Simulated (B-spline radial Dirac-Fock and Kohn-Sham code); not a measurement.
**Form factor and incoherent scattering function of Es⁵⁺**

System: the Es⁵⁺ ion, [Rn] 5f8.

Input file task.json (cfg lists n, l and occupation; rrms is the nuclear radius in fm):

```json
{"items": [{
  "Z": 99,
  "q": 5,
  "cfg": [[1, 0, 2], [2, 0, 2], [2, 1, 6], [3, 0, 2], [3, 1, 6], [3, 2, 10], [4, 0, 2], [4, 1, 6], [4, 2, 10], [4, 3, 14], [5, 0, 2], [5, 1, 6], [5, 2, 10], [5, 3, 8], [6, 0, 2], [6, 1, 6]],
  "A": 252,
  "rrms": 5.8505,
  "do": ["scatter"],
  "s": [0.0, 0.05, 0.1, 0.15, 0.2, 0.25, 0.3, 0.35, 0.4, 0.45, 0.5, 0.6, 0.7, 0.8, 0.9, 1.0, 1.1, 1.2, 1.4, 1.6, 1.8, 2.0, 2.5, 3.0, 3.5, 4.0, 5.0, 6.0],
  "pz": [0, 0.1, 0.14, 0.2, 0.27, 0.38, 0.53, 0.75, 1.0, 1.5, 2.0, 2.9, 4.0, 5.6, 7.8, 11.0, 15.0, 21.0, 30.0, 42.0, 59.0],
  "hv_scatter": [1000, 2000, 5000, 20000, 50000, 100000, 200000, 500000]
}]}
```

Command: `python xray_run.py task.json out`

The computed values come from a radial finite-basis atomic code: Dirac-Fock orbitals of the configuration average with a finite nucleus. f₀ is the Fourier transform of the spherical electron density, S the Waller-Hartree incoherent function, and s = sin θ/λ.

| s (Å⁻¹) | f₀ | S |
| --- | --- | --- |
| 0 | 94.000 | 0.000 |
| 0.05 | 93.239 | 0.774 |
| 0.1 | 91.062 | 2.836 |
| 0.15 | 87.750 | 5.598 |
| 0.2 | 83.688 | 8.526 |
| 0.25 | 79.265 | 11.355 |
| 0.3 | 74.808 | 14.046 |
| 0.35 | 70.542 | 16.621 |
| 0.4 | 66.589 | 19.081 |
| 0.45 | 62.991 | 21.403 |
| 0.5 | 59.739 | 23.578 |
| 0.6 | 54.124 | 27.560 |
| 0.7 | 49.423 | 31.219 |
| 0.8 | 45.398 | 34.640 |
| 0.9 | 41.902 | 37.831 |
| 1 | 38.836 | 40.803 |
| 1.1 | 36.119 | 43.566 |
| 1.2 | 33.680 | 46.109 |
| 1.4 | 29.414 | 50.490 |
| 1.6 | 25.756 | 54.030 |
| 1.8 | 22.625 | 57.012 |
| 2 | 20.023 | 59.669 |
| 2.5 | 15.663 | 65.503 |
| 3 | 13.305 | 70.394 |
| 3.5 | 11.631 | 74.262 |
| 4 | 10.081 | 77.201 |
| 5 | 7.414 | 81.290 |
| 6 | 5.776 | 84.099 |

f₀ starts at the number of electrons, 94, and has fallen to half at s ≈ 0.76 Å⁻¹. The sum of ⟨r²⟩ over the electrons is 41.78 bohr².
